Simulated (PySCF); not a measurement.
Input for PySCF:
```python
from pyscf import gto, scf, dft, solvent

mol = gto.M(
    atom='''
F    -0.000000   -0.000000   -0.646773
F     0.000000    0.000000    0.646773
''',
    basis='6-31g*',
    charge=1,
    spin=1,
    verbose=4,
)

mf = dft.UKS(mol)
mf.xc = 'b3lyp'
mf = mf.PCM()
mf.with_solvent.method = 'C-PCM'
mf.with_solvent.eps = 19.264
mf.kernel()
```

Problem. Estimate the Mulliken (on the basis functions themselves) charges in atom order that B3LYP/6-31G*, C-PCM(2-propanol) run with PySCF returns for this input.

Solution. F1 0.50, F2 0.50

Problem. What nuclear repulsion energy does B3LYP/6-31G*, C-PCM(2-propanol) give?

Solution. 33.1363 Eh

Problem. What is the computed number of basis functions (B3LYP/6-31G*, C-PCM(2-propanol))?

Solution. 28

Problem. What <S^2> does B3LYP/6-31G*, C-PCM(2-propanol) give?

Solution. 0.752

Problem. What total energy does B3LYP/6-31G*, C-PCM(2-propanol) give?

Solution. -199.054769 Ha

These values belong to the state on which the SCF converged, which isn't shown to be the lowest.
